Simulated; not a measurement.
Species: the bismuth ion Bi36+. Configuration: [Kr] 4d10 4f1.

Calculated with a radial shooting solver on a logarithmic mesh with Libxc functionals: Dirac Kohn-Sham, LDA (Slater exchange, Perdew-Wang correlation), spin-unpolarised, spherical densities, finite nucleus; open shells fill j = l - 1/2 first; Fermi nuclear charge, rms radius 5.5211 fm.

Energy parts (eV):
total: -567134.00
kinetic: 665512.89
electron-nucleus: -1367926.38
Hartree: 144194.95
exchange-correlation: -8915.45

Orbitals (lengths in bohr, moments of r in powers of bohr):
orbital  occ.  eigenvalue (eV)      <r>  small-component weight
1s1/2       2        -91816.82  0.01581                1.00e-01
2s1/2       2        -17668.64  0.06584                2.32e-02
2p1/2       2        -17043.20  0.05392                2.33e-02
2p3/2       4        -14727.46  0.06296                2.04e-02
3s1/2       2        -5351.259   0.1704                7.90e-03
3p1/2       2        -5068.936   0.1609                7.85e-03
3p3/2       4        -4544.782   0.1769                7.03e-03
3d3/2       4        -4080.504   0.1535                6.89e-03
3d5/2       6        -3969.355   0.1584                6.67e-03
4s1/2       2        -2200.906   0.3559                3.14e-03
4p1/2       2        -2077.239   0.3531                3.06e-03
4p3/2       4        -1923.625   0.3798                2.79e-03
4d3/2       4        -1723.584   0.3709                2.63e-03
4d5/2       6        -1692.204   0.3784                2.56e-03
4f5/2       1        -1447.655   0.3514                2.29e-03
4f7/2       0        -1438.850   0.3546                2.26e-03

The highest occupied level is 4f5/2 at -1447.7 eV. Summed over all electrons, <r^2> = 3.572 bohr^2, which gives a Langevin (diamagnetic) susceptibility term of -2.83 x 10^-6 cm^3/mol. The density falls to 0.001 e/bohr^3 at r = 1.06 bohr.

Time and hardware: the run behind this took 0.09 s on one thread (processor not recorded).
